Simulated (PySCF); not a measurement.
**Finite-field polarisability of N²⁺ (nitrogen, charge +2)**

[He] 2s2 2p1, 2P determinant. Calculation: PySCF 2.14, in x2c-QZVPPall with one added diffuse shell each of s, p, d, f type (8s5p4d3f1g, 73 functions); scalar relativity by spin-free X2C-1e. Frozen: 1s2. Energy changes in a uniform field (μhartree):

```csv
axis,F (au),HF,MP2,CCSD,CCSD(T)
x,0.0084,-99.293,-91.073,-88.453,-88.372
x,0.0168,-397.145,-364.363,-353.838,-353.515
y,0.009,-100.625,-95.190,-91.605,-91.543
y,0.018,-402.465,-380.753,-366.416,-366.169
```

By symmetry the remaining axis equals x.

(1) Derive α along x at CCSD(T) from the two fields.

(2) And the mean polarisability at each level?

Answers

(1) With ΔE = −αF²/2 − γF⁴/24, α = −(16 ΔE(F) − ΔE(2F))/(6F²) = 2.505 bohr³.

(2) The components xx, yy, zz at CCSD(T) are 2.505, 2.260, 2.505, the third axis being equal by symmetry to one of the two computed. Means: HF 2.705, MP2 2.504, CCSD 2.425, CCSD(T) 2.423 bohr³.
